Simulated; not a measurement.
BBrF2H2OSi (`BO[Si](F)(F)Br`). The species carries charge 0 and has multiplicity 1.

```xyz
8

B     0.027    0.768    1.427
O     0.251   -0.293    0.612
Si    0.058   -0.701   -0.937
F     1.463   -1.094   -1.518
F    -0.860   -1.974   -0.996
Br   -0.814    0.880   -2.147
H     0.330    0.647    2.577
H    -0.455    1.769    0.982
```

Problem. List the harmonic frequencies (cm⁻¹, unscaled) at PBE0-D4/def2-TZVP. (Estimate.)

Solution. Computed: 48, 118, 196, 208, 234, 286, 325, 358, 488, 785, 942, 999, 1017, 1062, 1241, 1379, 2575, 2677.

Problem. Is this a minimum?

Solution. Yes, all 18 modes are real.

Problem. Give the ideal-gas thermochemistry at 298.15 K and 1 bar (rigid rotor, harmonic oscillator; point group Cs, symmetry number 1).

Solution. Zero-point energy 89.3 kJ/mol; H(298) − E = 111.9 kJ/mol; entropy 374.8 J/(mol·K), of which translation 173.3, rotation 120.5, vibration 81.1; G(298) − E = 0.2 kJ/mol. Modes under 100 cm⁻¹ are hindered rotations or soft bends, so the harmonic entropy is rough.

Wall-clock times of runs on this molecule (8 atoms): PBE0-D4/def2-TZVP vibrational analysis, 3.1 min; PBE0-D4/def2-TZVP relaxation, 4.7 min. They ran on 4 threads of virtual AMD Turin. The hosts were shared, and the program was a development build.
